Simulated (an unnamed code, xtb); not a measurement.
One start, two levels: F2H4O2Si2 (intended: SMILES O[Si](F)(F)O[SiH3]), all coordinates scaled by 0.85.

```xyz
10

O     -0.6460     1.5679    -1.4560
Si     0.0364     0.6847    -0.5168
F      0.4948     1.4600     0.6006
F      1.1590     0.0821    -1.1779
O     -0.9017    -0.3467    -0.0681
Si    -0.1700    -1.2017     0.8676
H     -0.0636     2.1340    -1.6772
H      0.8030    -1.7423     0.2967
H     -0.9341    -2.1009     1.2789
H      0.2221    -0.5371     1.8522
```
Charge 0, spin multiplicity 1.

With GFN2-xTB in xtb the first stationary point (minimum) lies 162.3 kcal/mol below the start; the intended bonds are there; point group Cs.

### Question
What does PBE0/def2-TZVP, restricted (unnamed code) give from the same start?

### Answer
The same connectivity: the first stationary point (very flat minimum (lowest mode 10i cm⁻¹; its symmetry is not resolved)) lies 163.9 kcal/mol below the start; the intended bonds are there; point group Cs.
Bond lengths (Å): O1–Si2 1.612, O1–H7 0.958, Si2–F3 1.581, Si2–F4 1.581, Si2–O5 1.590, O5–Si6 1.640, Si6–H8 1.483, Si6–H9 1.481, Si6–H10 1.483; angles (°): Si2–O1–H7 119.0, O1–Si2–F3 111.0, O1–Si2–F4 111.0, O1–Si2–O5 108.3, F3–Si2–F4 105.2, F3–Si2–O5 110.6, F4–Si2–O5 110.6, Si2–O5–Si6 157.1, O5–Si6–H8 109.4, O5–Si6–H9 107.9, O5–Si6–H10 109.4, H8–Si6–H9 110.1, H8–Si6–H10 109.8, H9–Si6–H10 110.1.  Bonds are judged by distance (1.2 times the sum of covalent radii, 1.32 for bridging hydrogen, 1.5 where pieces are held stiffly; atoms across a flat four-ring of two O, N, S or halogen bridges, and doubly bridged s-block atoms, are not joined).
